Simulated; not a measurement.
All-electron atom: neutral rutherfordium in [Hg] 5f14 6p5.5 6d2.5 7s2 (fractional occupations, a model configuration).

All-electron calculation, scalar-relativistic Kohn-Sham, r2SCAN, spin-polarised, spherical densities, finite nucleus; open shells are filled with parallel spins first (spin-orbit coupling, left out, can overturn this in heavy ions); meta-GGA in the generalised Kohn-Sham scheme; Fermi nuclear charge, rms radius 5.95 fm (estimated from 0.836 A^(1/3) + 0.57 fm). Program: a radial shooting solver on a logarithmic mesh with Libxc functionals.

Energy parts (hartree):
| part | energy |
|---|---|
| total | -38465.0717 |
| kinetic | 48113.1134 |
| electron-nucleus | -100015.5039 |
| Hartree | 14029.8322 |
| exchange-correlation | -592.5135 |

Orbitals (lengths in bohr, moments of r in powers of bohr; <r^-3> diverges for s and p1/2):
orbital  occ.  eigenvalue (hartree)  <r^-3>      <r>   <1/r>
1s up       1             -5799.414       -  0.01124   156.3
1s down     1             -5799.413       -  0.01124   156.3
2s up       1             -1141.195       -  0.04711   36.95
2s down     1             -1141.192       -  0.04711   36.95
2p up       3             -899.0908   81720  0.04576   28.36
2p down     3             -899.0881   81720  0.04576   28.36
3s up       1             -299.7369       -   0.1221   13.41
3s down     1             -299.7368       -   0.1221   13.41
3p up       3             -234.1476   20870   0.1294   11.06
3p down     3             -234.1474   20870   0.1294   11.05
3d up       5             -187.7185    2027   0.1187   10.07
3d down     5             -187.7173    2027   0.1187   10.07
4s up       1             -82.05897       -   0.2614   5.874
4s down     1             -82.05681       -   0.2614   5.873
4p up       3             -60.70665    5853   0.2872   4.971
4p down     3             -60.70483    5852   0.2872   4.971
4d up       5             -42.92312   530.8   0.2967   4.470
4d down     5             -42.92083   530.8   0.2967   4.470
4f up       7             -25.43872   123.2   0.2851   4.122
4f down     7             -25.43660   123.2   0.2851   4.122
5s up       1             -19.50443       -   0.5271   2.726
5s down     1             -19.49785       -   0.5272   2.726
5p up       3             -12.62212    1540   0.6008   2.294
5p down     3             -12.61778    1539   0.6009   2.293
5d up       5              -6.39765   119.6   0.6886   1.939
5d down     5              -6.39391   119.6   0.6883   1.940
5f up       7              -0.70598   16.37   0.9410   1.408
5f down     7              -0.68972   16.61   0.9307   1.418
6s up       1              -2.94471       -    1.147   1.167
6s down     1              -2.90979       -    1.139   1.177
6p up       3              -1.32185   238.3    1.461  0.8870
6p down   2.5              -1.25660   246.7    1.445  0.8987
6d up     2.5              -0.11591   6.685    2.604  0.5010
6d down     0              -0.04425   6.024    2.813  0.4740
7s up       1              -0.24692       -    3.169  0.3974
7s down     1              -0.19570       -    3.390  0.3688

The highest occupied level is 6d up at -3.154 eV. The electron density at the nucleus is 1.95e+07 e/bohr^3 (large components only). The density falls to 0.001 e/bohr^3 at r = 4.96 bohr. Summed over all electrons, <r^2> = 87.56 bohr^2, which gives a Langevin (diamagnetic) susceptibility term of -69.4 x 10^-6 cm^3/mol. The spin density at the nucleus is 24.3 e/bohr^3 (1s -2.6, 2s -1.6, 3s 4.6, 4s 4.4, 5s 5.9, 6s -100.3, 7s 113.9). Spin moment in Bohr magnetons: 3.

The calculation behind this took 0.23 s of wall time on one thread (processor not recorded).
